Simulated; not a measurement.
`CCCCSC` + `[AlH2][SH]` → `CCC[S][AlH2]` + `CSC`  (substitution at a C–C bond)

Calculated with an electronic-structure code (gas phase, PBE0-D4/def2-TZVP geometries, no zero-point term in ΔE). CCSD(T)/CBS is the MP2 limit (def2-TZVPP, def2-QZVPP) plus CCSD(T) − MP2 in def2-TZVPP, frozen cores. This one scheme is used for every species. DFT in def2-TZVPP. Each species was taken in one conformer, which may not be the lowest.

`CCCCSC`:

```xyz
18

C    -0.369   -2.544   -0.413
C    -0.891   -1.135   -0.197
C    -0.010   -0.318    0.731
C    -0.491    1.107    0.948
S    -0.490    2.165   -0.516
C     1.277    2.369   -0.767
H     0.629   -2.530   -0.860
H    -0.298   -3.092    0.531
H    -1.020   -3.115   -1.079
H    -0.976   -0.615   -1.156
H    -1.906   -1.176    0.217
H     0.043   -0.811    1.711
H     1.017   -0.308    0.349
H    -1.532    1.108    1.286
H     0.097    1.603    1.726
H     1.399    3.069   -1.595
H     1.766    1.431   -1.035
H     1.753    2.791    0.121
```

`[AlH2][SH]`:

```xyz
5

Al   -0.255    0.313    0.511
S     0.070   -1.366   -0.843
H    -1.256    0.070    1.708
H     0.509    1.670    0.242
H     0.933   -0.686   -1.618
```

`CCC[S][AlH2]`:

Z-matrix (Å, degrees):
```
C
C 1 1.520
H 1 1.093 2 111.2
H 1 1.093 2 111.2 3 120.0
H 1 1.092 2 111.1 3 -120.0
C 2 1.516 1 111.9 3 -60.4
H 2 1.094 1 110.4 3 61.4
H 2 1.095 1 110.0 3 178.3
S 6 1.830 2 113.1 1 175.7
H 6 1.092 2 110.7 1 -61.0
H 6 1.093 2 110.6 1 57.7
Al 9 2.168 6 101.6 2 88.4
H 12 1.580 9 118.0 6 -177.9
H 12 1.586 9 117.5 6 2.8
```

`CSC`:

Z-matrix (Å, degrees):
```
C
S 1 1.795
H 1 1.090 2 107.2
H 1 1.092 2 111.2 3 118.7
H 1 1.092 2 111.2 3 -118.7
C 2 1.795 1 99.4 3 -180.0
H 6 1.092 2 111.2 1 61.3
H 6 1.090 2 107.2 1 -180.0
H 6 1.092 2 111.2 1 -61.3
```

```
             level  ΔE (kJ/mol)
           PBE0-D4         15.3
            r2SCAN         13.6
     HF/def2-TZVPP         15.9
SCS-MP2/def2-QZVPP         15.8
```

Problem. What does CCSD(T)/CBS give? (An estimate is asked.)

Solution. Computed: +17.2 kJ/mol. The listed levels differ from it by -1.9, -3.6, -1.3, -1.4 kJ/mol.

Largest T1 diagnostic among the species: 0.011.

CCSD(T)/CBS has its own doubt, a few kJ/mol and more with outer-core shells, so smaller differences from it don't rank the levels.

Wall-clock times of runs on species here (5 to 18 atoms): PBE0-D4/def2-TZVPP single point (4 runs), 1.6 to 4.9 s each on 2 to 4 threads, plus one NVIDIA H100 GPU for one of the runs; PBE0-D4/def2-TZVP relaxation (4 runs), 9 to 49 s each on 2 to 4 threads, plus one NVIDIA H100 GPU for one of the runs; CCSD(T)/def2-TZVPP single point (4 runs), 5.5 s to 15 min each on 2 to 4 threads, plus one NVIDIA H100 GPU for one of the runs; CCSD(T)/def2-QZVPP single point, 59 s on 2 threads. They ran on AMD EPYC 7R13 or Arm Neoverse V1 (where recorded). Some hosts and some GPUs were shared, and the program was a development build.
